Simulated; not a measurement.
Ac LXIX, 21 electrons, occupied as [Ar] 3d3 (the NIST ground configuration). Calculated with a radial shooting solver on a logarithmic mesh with Libxc functionals: non-relativistic Kohn-Sham, PBE, spin-polarised, spherical densities, point nucleus; open shells are filled with parallel spins first (spin-orbit coupling, left out, can overturn this in heavy ions); relativity is left out, which matters for an element this heavy.

Unscreened Slater integrals over Kohn-Sham orbitals (hartree). They are taken over the spin-up orbitals. Empty in this configuration: 4s.

F0(3d,3d): 6.6450
F2(3d,3d): 3.4646
F4(3d,3d): 2.2485
F0(3d,3p): 6.0281
F2(3d,3p): 2.8691
G1(3d,3p): 2.8969
G3(3d,3p): 1.9840
F0(3d,3s): 5.8029
G2(3d,3s): 2.0274
F0(3d,2p): 8.3295
F2(3d,2p): 2.6984
G1(3d,2p): 2.6071
G3(3d,2p): 1.5120
F0(3d,4s): 3.6292
G2(3d,4s): 0.32861
F0(3p,3p): 5.6728
F2(3p,3p): 2.8560
F0(3p,3s): 5.4870
G1(3p,3s): 3.4741
F0(3p,2p): 7.4702
F2(3p,2p): 1.9508
G0(3p,2p): 0.75747
G2(3p,2p): 0.84808
F0(3p,4s): 3.5328
G1(3p,4s): 0.37589
F0(3s,3s): 5.3382
F0(3s,2p): 6.9955
G1(3s,2p): 0.72884
F0(3s,4s): 3.4878
G0(3s,4s): 0.28363
F0(2p,2p): 15.250
F2(2p,2p): 7.3266
F0(2p,4s): 4.0445
G1(2p,4s): 0.23434
F0(4s,4s): 2.8737

Derived for the open shells (J is the average intra-shell exchange parameter used in DFT+U). 3d: Racah B = F2/49 - 5 F4/441 = 0.04521 hartree, C = 35 F4/441 = 0.1785 hartree, C/B = 3.95, F4/F2 = 0.649, J = (F2 + F4)/14 = 0.4081 hartree.

The calculation behind this took 0.09 s (wall time) on one thread (processor not recorded).
